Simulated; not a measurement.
Results of a calculation; reference values are marked as such.
Problem. Isoelectronic series with 41 electrons, all held in the configuration [Kr] 4d4 5s1, which need not be the ground one along the series. Code: a radial shooting solver on a logarithmic mesh with Libxc functionals. Model: scalar-relativistic Kohn-Sham, SCAN, spin-polarised, spherical densities, finite nucleus; open shells are filled with parallel spins first (spin-orbit coupling, left out, can overturn this in heavy ions); meta-GGA in the generalised Kohn-Sham scheme; Fermi nuclear charge, rms radius of each element as measured or else 0.836 A^(1/3) + 0.57 fm. Total energies (hartree) and orbital eigenvalues (hartree):

ion,E (hartree),4d up,5s up,4p down
Nb,-3820.58046,-0.14182,-0.17950,-1.23112
Pd5+,-5039.70399,-2.98665,-2.12204,-4.78115
Pm20+,-9855.0114,-22.36479,-15.23062,-26.53460
Dy25+,-11865.2368,-32.10763,-21.89352,-37.20056
Lu30+,-14090.9906,-43.46685,-29.73224,-49.58237
Os35+,-16542.3489,-56.44373,-38.78352,-63.70386
Tl40+,-19231.1900,-71.04339,-49.09549,-79.59555
Pa50+,-25381.1651,-105.1460,-73.75956,-116.8393
Cm55+,-28880.4673,-124.6713,-88.28019,-138.2794
Sg65+,-36859.4437,-168.7374,-122.2810,-187.0551
Rg70+,-41411.9787,-193.3089,-142.0803,-214.5114

Estimate the row of Md60+.

Solution. E (hartree) -32695.8177; 4d up -145.8635; 5s up -104.4065; 4p down -161.6655.

Time and hardware: 12 timed runs behind this took 0.14 to 0.91 s of wall time each (median 0.17 s), on one thread (processor not recorded).
